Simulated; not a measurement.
Species: Md+. Configuration: [Rn] 5f12 7s1 7p1 (not the ground configuration).

All-electron calculation, non-relativistic Kohn-Sham, r2SCAN, spin-polarised, spherical densities, point nucleus; open shells are filled with parallel spins first (spin-orbit coupling, left out, can overturn this in heavy ions); meta-GGA in the generalised Kohn-Sham scheme; relativity is left out, which matters for an element this heavy. Program: a radial shooting solver on a logarithmic mesh with Libxc functionals.

Energy parts (eV):
total: -871732.37
kinetic: 871573.19
electron-nucleus: -2067579.64
Hartree: 338102.92
exchange-correlation: -13828.84

Orbitals (lengths in bohr, moments of r in powers of bohr):
orbital  occ.  eigenvalue (eV)      <r>
1s up       1        -122068.1  0.01496
1s down     1        -122068.1  0.01496
2s up       1        -21618.24  0.06240
2s down     1        -21618.21  0.06240
2p up       3        -20975.51  0.05257
2p down     3        -20975.49  0.05257
3s up       1        -5633.871   0.1542
3s down     1        -5633.205   0.1542
3p up       3        -5313.618   0.1459
3p down     3        -5313.015   0.1459
3d up       5        -4715.828   0.1260
3d down     5        -4715.404   0.1260
4s up       1        -1503.213   0.3230
4s down     1        -1503.113   0.3230
4p up       3        -1349.667   0.3211
4p down     3        -1349.532   0.3211
4d up       5        -1062.553   0.3143
4d down     5        -1062.329   0.3143
4f up       7        -662.1902   0.2954
4f down     7        -661.7378   0.2954
5s up       1        -341.7189   0.6526
5s down     1        -339.9359   0.6520
5p up       3        -278.4084   0.6747
5p down     3        -276.5665   0.6741
5d up       5        -165.7087   0.7329
5d down     5        -163.7707   0.7324
6s up       1         -54.5796    1.466
6s down     1         -53.6882    1.479
6p up       3         -36.6521    1.637
6p down     3         -35.9991    1.646
5f up       7         -31.4144   0.9615
5f down     5         -29.5499   0.9670
7s up       1         -10.6492    3.833
7p up       1          -7.3412    4.438

The highest occupied level is 7p up at -7.341 eV. Spin moment in Bohr magnetons: 4.

The run behind this needed 0.37 s of wall time on one thread (processor not recorded).
